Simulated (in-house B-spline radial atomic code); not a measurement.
Inner levels of protactinium as electrons are removed. A shift is the extra binding of the orbital against the neutral atom ([Rn] 5f5/2(2) 6d3/2(1) 7s2). The density at the nucleus is averaged over the nuclear charge. Computed with a radial B-spline atomic code at the basis-set limit: Dirac-Hartree-Fock, jj configuration that fills j = l - 1/2 first, finite nuclei.

A number in brackets counts the electrons of a j subshell.

```
  ion                         configuration  shift of 4s1/2 (eV)  shift of 4p3/2 (eV)  shift of 3s1/2 (eV)  radius of 4s1/2 (bohr)  radius of 4p3/2 (bohr)  radius of 3s1/2 (bohr)  Σ<r²> (bohr²)  change of density at nucleus (bohr⁻³)
   Pa            [Rn] 5f5/2(2) 6d3/2(1) 7s2                    0                    0                    0                  0.3255                  0.3591                 0.14946         110.94                                      -
  Pa+                     [Rn] 5f5/2(2) 7s2               7.3963               7.3908               7.4004                  0.3255                 0.35909                 0.14946         88.126                                  95.92
 Pa2+                [Rn] 5f5/2(2) 6d3/2(1)               12.581               12.604               12.591                 0.32551                 0.35909                 0.14946         62.324                                -212.12
 Pa3+                         [Rn] 5f5/2(2)               22.123               22.147               22.151                 0.32551                 0.35909                 0.14946         52.301                                -178.26
 Pa4+                         [Rn] 5f5/2(1)                38.47               38.468               38.555                 0.32549                 0.35906                 0.14946         47.622                                 -47.31
 Pa5+                [Xe] 4f14 5d10 6s2 6p6               56.545               56.504               56.745                 0.32546                 0.35903                 0.14946         43.786                                  107.9
 Pa6+  [Xe] 4f14 5d10 6s2 6p1/2(2) 6p3/2(3)               71.627               71.529               71.947                 0.32546                 0.35904                 0.14946         39.487                                 232.15
 Pa7+  [Xe] 4f14 5d10 6s2 6p1/2(2) 6p3/2(2)               87.337               87.175                 87.8                 0.32545                 0.35903                 0.14946         35.525                                 364.48
 Pa8+  [Xe] 4f14 5d10 6s2 6p1/2(2) 6p3/2(1)               103.65               103.41               104.28                 0.32544                 0.35903                 0.14946         31.851                                 504.75
 Pa9+           [Xe] 4f14 5d10 6s2 6p1/2(2)               120.54               120.22               121.36                 0.32542                 0.35902                 0.14945         28.426                                 652.96
Pa10+           [Xe] 4f14 5d10 6s2 6p1/2(1)               139.16               138.82                140.2                  0.3254                 0.35898                 0.14945         25.611                                 660.14
Pa11+                    [Xe] 4f14 5d10 6s2               158.36                  158               159.65                 0.32537                 0.35892                 0.14945         22.967                                 661.33
Pa12+                    [Xe] 4f14 5d10 6s1                178.8               178.54               180.41                 0.32539                 0.35885                 0.14945         20.706                                -722.99
Pa13+                        [Xe] 4f14 5d10               199.74               199.59               201.71                  0.3254                 0.35878                 0.14945         18.557                               -2212.33
Pa14+           [Xe] 4f14 5d3/2(4) 5d5/2(5)               229.23               228.89               232.04                 0.32532                 0.35865                 0.14945         17.432                                -2019.2
```

Run times: 15 timed runs behind this needed 1.1 to 2.8 s of wall time each (median 1.8 s), on one thread (processor not recorded).
